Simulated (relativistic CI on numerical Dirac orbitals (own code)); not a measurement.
What each ingredient does to the levels of Cn74+

Base calculation: Dirac-Coulomb-Breit CI, separate exchange-only KLI orbitals for each configuration, model QED, unscaled Slater integrals.

Configuration list (outside the closed core [Ar] 3d10): 4s2.4p6.4d2, 4s2.4p6.4d.4f, 4s2.4p5.4d3, 4s2.4p5.4d2.4f, 4s.4p6.4d3, 4s.4p6.4d2.4f, 4s2.4p6.4f.5s, 4s2.4p6.4d.5s, 4s2.4p6.4d.5p, 4s2.4p5.4d2.5s, 4s2.4p6.4d.5d, 4s2.4p6.4d.5f, 4s2.4p6.5s.5p, 4s2.4p6.4d.5g, 4s2.4p6.4d.6s, 4s.4p6.4d2.5s, 4s2.4p6.4f2, 4s2.4p5.4f3, 4s.4p6.4f3, 4p6.4d4, 4p5.4d5, 4p5.4d4.4f, 4s2.4p6.4f.5p, 4s2.4p5.4f2.5p, 4s.4p6.4f2.5p, 4s2.4p6.5s2, 4s2.4p5.4f.5s2, 4s.4p6.4f.5s2, 4s2.4p6.5p2, 4s2.4p5.4f.5p2, 4s.4p6.4f.5p2, 4s.4p6.4d.5s2, 4s.4p5.4d.4f.5s2, 4p6.4d.4f.5s2. Double excitations out of closed p, d and f shells are left out; levels of such configurations are missing from the list, as are those of other unlisted configurations, and high levels can miss mixing partners. These lack a partner that the ground configuration has and come out too high: 4s2.4p5.4d2.5s, 4s.4p6.4d2.5s.

The lowest level and the first level of each name with at least 55 % of one term (blank where a level has no safe partner in the second run):

```json
{"Level": "4s2.4p6.4d2 3F_2", "Base (eV)": "0.000", "Shift (eV)": "0.000"}
{"Level": "4s2.4p6.4d2 3P_0", "Base (eV)": "17.002", "Shift (eV)": "+0.351"}
{"Level": "4s2.4p6.4d2 3F_3", "Base (eV)": "159.309", "Shift (eV)": "-0.016"}
{"Level": "4s2.4p6.4d2 1G_4", "Base (eV)": "169.467", "Shift (eV)": "+0.281"}
{"Level": "4s2.4p6.4d2 3P_1", "Base (eV)": "169.537", "Shift (eV)": "+0.348"}
{"Level": "4s2.4p6.4d2 3F_4", "Base (eV)": "324.320", "Shift (eV)": "+0.110"}
{"Level": "4s2.4p6.4d2 1S_0", "Base (eV)": "347.499", "Shift (eV)": "-0.094"}
{"Level": "4s2.4p6.4d.4f 3H°_4", "Base (eV)": "517.241", "Shift (eV)": "-3.275"}
{"Level": "4s2.4p6.4d.4f 3H°_5", "Base (eV)": "583.236", "Shift (eV)": "-0.322"}
{"Level": "4s2.4p5.4d3 3I°_7", "Base (eV)": "636.397", "Shift (eV)": "-3.402"}
```

At this charge energies of transitions that change n are usually good to better than 1 %, and those within a shell (Δn = 0) to a few per cent.

Task: One thing was changed in a second run, which moved the levels as shown. Which?
A. Breit term removed
B. configuration mixing switched off
C. QED terms removed

Result: B. Configuration mixing switched off. Without mixing, levels that were pushed by configurations of the same parity and J return to their single-configuration places.

LS names give the leading component of a level, which can be under half, so a name can repeat, a term be missing and a line seem to break the LS rules.

Timing: of two timed runs behind this, the shorter took 7.1 s of wall time and the longer 7.3 s, on one thread of Arm Neoverse V1. The hosts were shared with other jobs.
